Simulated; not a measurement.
A set of 12 reactions (ligand exchange), with CCSD(T)/CBS values in kJ/mol:

```tsv
reaction	ΔE
`F[SiH2][SiH](F)F` + NH₃ → `N[SiH](F)[SiH2]F` + H–F	72.5
`[OH][GeH]([F])[S][SiH3]` + H–F → `[OH][GeH]([F])[F]` + `[SiH3]S`	-10.0
`N#C[SiH2]C#N` + HCl → `N#C[SiH2]Cl` + `C#N`	-63.3
`CNB(F)S` + CH₃OH → `COB(F)S` + CH₃NH₂	-14.2
`F[SiH2][SiH](F)F` + `O=CO` → `O=CO[SiH2]F` + `F[SiH2]F`	-122.0
`[SiH3][O][Al]([Cl])[Br]` + `O[SiH2][SeH]` → `O[SiH2][Se][SiH3]` + `[OH][Al]([Cl])[Br]`	39.7
`[SiH3]S[SiH2]Cl` + H–F → `F[SiH2]S[SiH3]` + HCl	-35.4
`NC([SiH3])[SiH2]O` + `B[SiH](O)[SiH3]` → `B[SiH]([SiH3])O[SiH3]` + `NC[SiH2]O`	-114.5
`C#C[SiH2]S` + `[SiH3]S` → `C#C[SiH2]S[SiH3]` + H₂S	-11.8
`OCB(F)[SiH2]Cl` + H–F → `F[SiH2]Cl` + `OCBF`	-164.2
`N[SiH2]O[SiH2][SiH3]` + H₂Te → `N[SiH2][TeH]` + `O[SiH2][SiH3]`	64.3
`O[SiH2][SiH2]F` + `O[SiH](O)F` → `O[SiH](F)O[SiH2]F` + `O[SiH3]`	-145.2
```

Isolated molecules relaxed with PBE0-D4/def2-TZVP; ΔE leaves out vibrations. CCSD(T)/CBS adds triple-zeta CCSD(T) − MP2 to the extrapolated MP2 energy (def2 sets, frozen cores). This one scheme is used for every species. Functionals use def2-TZVPP. B3LYP here is the variant with VWN-RPA as its local correlation; programs differ in this. def2 core potentials past Kr. For Br, Ge, Se, Te outer-core shells are correlated without core-valence functions, which leaves a few kJ/mol of doubt a bond. Scalar relativity is left out up to krypton. Each species was taken in one conformer, which may not be the lowest.

(1) Give the mean, mean absolute and largest difference (level minus CCSD(T)/CBS, kJ/mol) for: r2SCAN-D4, B3LYP-D4, ωB97M-V, B2PLYP, r2SCAN, PBE0, B3LYP, MP2/def2-TZVPP, SCS-MP2/def2-TZVPP, CCSD(T)/def2-TZVPP, HF/def2-QZVPP, HF/CBS(def2), MP2/CBS(def2), CCSD/CBS(def2). (Best estimate.)

The largest T1 diagnostic in the set is 0.016, for `O=CO` (customary mark 0.02).

CCSD(T)/CBS is a level of theory with its own doubt, and the functionals carry their triple-zeta basis error, so these figures describe this set and don't rank the functionals.

## Answers

(1) The calculation gave: 
```json
{"level": "r2SCAN-D4", "mean": "0.5", "mean absolute": "3.8", "largest": "9.6"}
{"level": "B3LYP-D4", "mean": "1.2", "mean absolute": "3.5", "largest": "8.9"}
{"level": "ωB97M-V", "mean": "-0.6", "mean absolute": "2.6", "largest": "-7.9"}
{"level": "B2PLYP", "mean": "-1.8", "mean absolute": "5.8", "largest": "-15.6"}
{"level": "r2SCAN", "mean": "0.1", "mean absolute": "4.7", "largest": "-10.8"}
{"level": "PBE0", "mean": "3.2", "mean absolute": "7.8", "largest": "22.3"}
{"level": "B3LYP", "mean": "-0.8", "mean absolute": "8.0", "largest": "-20.9"}
{"level": "MP2/def2-TZVPP", "mean": "-2.2", "mean absolute": "2.8", "largest": "-10.0"}
{"level": "SCS-MP2/def2-TZVPP", "mean": "-3.0", "mean absolute": "6.7", "largest": "-11.3"}
{"level": "CCSD(T)/def2-TZVPP", "mean": "0.1", "mean absolute": "3.0", "largest": "-7.6"}
{"level": "HF/def2-QZVPP", "mean": "-8.4", "mean absolute": "21.3", "largest": "-36.8"}
{"level": "HF/CBS(def2)", "mean": "-8.5", "mean absolute": "21.6", "largest": "-37.3"}
{"level": "MP2/CBS(def2)", "mean": "-2.2", "mean absolute": "4.6", "largest": "-8.3"}
{"level": "CCSD/CBS(def2)", "mean": "-0.9", "mean absolute": "2.7", "largest": "-4.8"}
```

Wall-clock times of runs on species here (2 to 14 atoms): PBE0-D4/def2-TZVPP single point (42 runs), 0.15 to 7.5 s each on 2 to 4 threads, plus one NVIDIA H100 GPU for one of the runs; r2SCAN-D4/def2-TZVPP single point (42 runs), 0.45 to 10 s each on 2 to 4 threads, plus one NVIDIA H100 GPU for one of the runs; wB97M-V/def2-TZVPP single point (42 runs), 0.55 to 23 s each on 2 to 4 threads, plus one NVIDIA H100 GPU for one of the runs; CCSD(T)/def2-QZVPP single point (15 runs), 0.75 s to 8 min each on 2 to 4 threads, plus one NVIDIA H100 GPU for 6 of the runs; MP2/def2-QZVPP single point (27 runs), 4.3 to 43 s each on 2 to 4 threads, plus one NVIDIA H100 GPU for one of the runs; PBE0-D4/def2-TZVP vibrational analysis (30 runs), 1.2 s to 8.5 min each on 2 to 4 threads. They ran on various AMD EPYC, Arm Neoverse and Intel Xeon processors (where recorded). Some hosts and some GPUs were shared with other jobs. The program was a development build.
